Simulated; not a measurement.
Input (r2SCAN/def2-TZVPD):

Input:
```yaml
crystal:
  periodic: [false, false, false]
  atoms:
    - {symbol: Os, position_ang: [-0.00000000, -0.00000000, -0.15871225]}
    - {symbol: O, position_ang: [0.00000000, 0.00000000, 1.50776638]}
basis:
  gaussian:
    orbitals: def2-TZVPD
hamiltonian:
  xc: {name: r2SCAN}
total_charge: -1
magnetization: {spin_polarized: true, initial_magnetization: 3}
```

Output:

```
Functional definition: r2SCAN
integrals: 0.02 GiB planned
557 factors; their error is unknown
mean field: 0.26 GiB planned
mean field evaluation 1: about -4511.7388 eV, gradient 2.4e1 eV
mean field evaluation 2: about -4503.6515 eV, gradient 4.9e1 eV
mean field evaluation 4: about -4514.5414 eV, gradient 1.2e1 eV
mean field evaluation 8: about -4515.0223 eV, gradient 1.4e-1 eV
mean field evaluation 16: about -4515.0146 eV, gradient 9.9e-5 eV
mean field evaluation 32: about -4515.0147 eV, gradient 1.7e-5 eV
mean field evaluation 64: about -4514.8376 eV, gradient 1.5e0 eV
mean field -4515.01467943 eV, -165.9237290822 hartree, gradient 1.7e-5 eV, S^2 3.773702; 10 other end points of the search recorded, 0 dependent functions left out
reference -4515.01472592 eV, -165.9237307907 hartree; 14, 11 occupied and 69, 72 virtual orbitals, 557 factors
Total energy: -4515.01472592 eV, -165.9237307907 hartree
```

This state (charge -1, quartet) is run at the relaxed geometry of the species with charge 0 and multiplicity 3.
